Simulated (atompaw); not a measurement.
Cutoff test, C (Z = 6), PAW (atompaw)

```json
{
  "Element": "C",
  "Generator": "atompaw 4.2.0.5",
  "Type": "PAW",
  "Functional": "PBE",
  "Relativity": "scalar-relativistic",
  "Frozen core": "[He]",
  "Valence charge": "4",
  "Reference configuration": "2s2 2p2",
  "Partial waves": "2s (bound); 2s channel at 1.6 Ry; 2p (bound); 2p channel at 0.05 Ry",
  "Local potential": "ultrasoft scheme with l = 2 at -0.5 Ry, radius 1.75 bohr",
  "Core correction": "smooth core density matched at 1.20 bohr",
  "Augmentation charge": "gaussian compensation charge, radius 2.00 bohr; PAW radius 2.35 bohr; waves and projectors: bloechl"
}
```

The pseudo-atom Hamiltonian at the reference potential is diagonalised in spherical Bessel functions j_l(qr) that vanish at 20 bohr, with q² up to the cutoff. All-electron valence levels (Ry): 2s -1.0107, 2p -0.3885.

Problem. How do the lowest levels (Ry) of each channel move with the cutoff, and are there ghosts?

Solution.

```
cutoff (Ry)     s #1     p #1    p #2    d #1    d #2    f #1    f #2  Σ f·Δε (mRy)
          8  -0.9954  -0.3524  0.0335  0.0725  0.1709  0.1168  0.2520         102.6
         10  -1.0043  -0.3714  0.0330  0.0725  0.1709  0.1168  0.2520          46.9
         12  -1.0083  -0.3809  0.0327  0.0725  0.1709  0.1168  0.2520          19.9
         15  -1.0099  -0.3865  0.0326  0.0725  0.1709  0.1168  0.2520           5.6
         18  -1.0106  -0.3877  0.0326  0.0725  0.1709  0.1168  0.2520           1.7
         21  -1.0107  -0.3882  0.0326  0.0725  0.1709  0.1168  0.2520           0.6
         25  -1.0107  -0.3884  0.0326  0.0725  0.1709  0.1168  0.2520           0.1
         30  -1.0107  -0.3885  0.0325  0.0725  0.1709  0.1168  0.2520           0.0
        400  -1.0107  -0.3885  0.0321  0.0725  0.1709  0.1168  0.2520           0.0
```

Result: no extra level below or beside the all-electron valence levels (s, p, d, f tested); 10 mRy is reached at 15 Ry and 1 mRy at 21 Ry.

Timing: the atompaw run behind this needed 1.8 s (wall time) on one thread (processor not recorded).
